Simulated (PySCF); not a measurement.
## [Hg(Cp)(CH3)2]− at several levels of theory

Computed with PySCF 2.14.0 (density fitting, no spin-orbit coupling) at the geometry relaxed with PBE0:

```xyz
19
[Hg(Cp)(CH3)2]− (singlet)
Hg    0.0000    0.0056   -1.5599
C     0.0000    1.2040    1.6341
C    -1.1438    0.3721    1.6480
C    -0.7083   -0.9701    1.6415
C     0.7083   -0.9701    1.6415
C     1.1438    0.3721    1.6480
H     0.0000    2.2979    1.6530
H    -2.1837    0.7114    1.6605
H    -1.3513   -1.8552    1.6519
H     1.3513   -1.8552    1.6519
H     2.1837    0.7114    1.6605
C     2.1130   -0.0017   -1.7171
H     2.4795    0.8934   -2.2474
H     2.5239   -0.0124   -0.6986
H     2.4696   -0.8914   -2.2632
C    -2.1130   -0.0017   -1.7171
H    -2.4696   -0.8914   -2.2632
H    -2.5239   -0.0124   -0.6986
H    -2.4795    0.8934   -2.2474
```

```csv
level,basis,state,HOMO (eV),gap (eV),charge on Hg1 (e),dipole about the centre of mass (D),largest force component (eV/Å)
PBE0,"Hg def2-SVP with ECP60, C def2-SVP, H def2-SVP",singlet,-0.38,4.78,0.40,8.21,0.02
TPSSh,the same,singlet,0.23,3.94,0.36,8.11,0.23
```

Charges are Mulliken's, which hang on the basis. The relaxation used the grid (50, 194), these runs (75, 302) or, all-electron (x2c bases, spin-free X2C Hamiltonian), (99, 590).

Problem. What does revPBE with Hg def2-SVP with ECP60, C def2-SVP, H def2-SVP give here?

Solution. state singlet, HOMO (eV) 0.68, gap (eV) 3.16, charge on Hg1 (e) 0.31, dipole about the centre of mass (D) 8.01, largest force component (eV/Å) 0.47. Time: 46 s on 4 threads of Intel(R) Xeon(R) Processor @ 2.50GHz (Skylake/Cascade Lake), with other jobs on the host, from an already converged density.

In the first row's basis the gap widens with exact exchange: 3.2 eV for revPBE (none); 3.9 to 4.8 eV for TPSSh, PBE0 (a fixed share).

Some metal–ligand contacts ended over 25 % longer than in the template from which the work began, so those ligands are loosely bound or lost. No frequency check is given that shows the relaxed geometry to be a minimum.

The highest filled level of some runs lies above zero, as often for anions with such functionals and bases.
